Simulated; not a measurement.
Reaction (redistribution): `C[O][GaH][OH]` + `CC(=S)[O][GeH3]` → `C[O][GaH][CH3]` + `OC(=S)[O][GeH3]`

Isolated molecules relaxed with PBE0-D4/def2-TZVP; ΔE leaves out vibrations. CCSD(T)/CBS adds triple-zeta CCSD(T) − MP2 to the extrapolated MP2 energy (def2 sets, frozen cores). Functionals use def2-TZVPP. For Ga, Ge outer-core shells are correlated without core-valence functions, which leaves a few kJ/mol of doubt a bond. Scalar relativity is left out up to krypton. One conformer a species, not always the lowest.

| level | ΔE (eV) |
| --- | --- |
| PBE-D4 | 0.26 |
| r2SCAN-D4 | 0.28 |
| PBE0-D4 | 0.25 |
| B2PLYP | 0.38 |
| CCSD(T)/def2-TZVPP | 0.40 |
| HF/CBS(def2) | 0.35 |
| MP2/CBS(def2) | 0.46 |
| CCSD/CBS(def2) | 0.41 |

(1) What does CCSD(T)/CBS give? (Best estimate.)

Largest T1 diagnostic among the species: 0.015.

Results:

(1) The program gave: +0.42 eV. The listed levels differ from it by -0.16, -0.14, -0.17, -0.04, -0.02, -0.07, 0.04, -0.01 eV.

In def2-TZVPP, CCSD(T) changes the Hartree–Fock value by +0.08 eV (the triples alone add +0.01 eV) and MP2 changes it by +0.12 eV.

CCSD(T)/CBS has its own doubt, a few kJ/mol and more with outer-core shells, so smaller differences from it don't rank the levels.

Wall times of runs on species here: CCSD(T)/def2-TZVPP single point (4 runs), 7.5 s to 7.3 min each. They ran on 2 to 4 threads of various AMD EPYC, Arm Neoverse and Intel Xeon processors (where recorded), plus one NVIDIA H100 GPU for one of the runs. Some shared hosts and GPUs; development build.
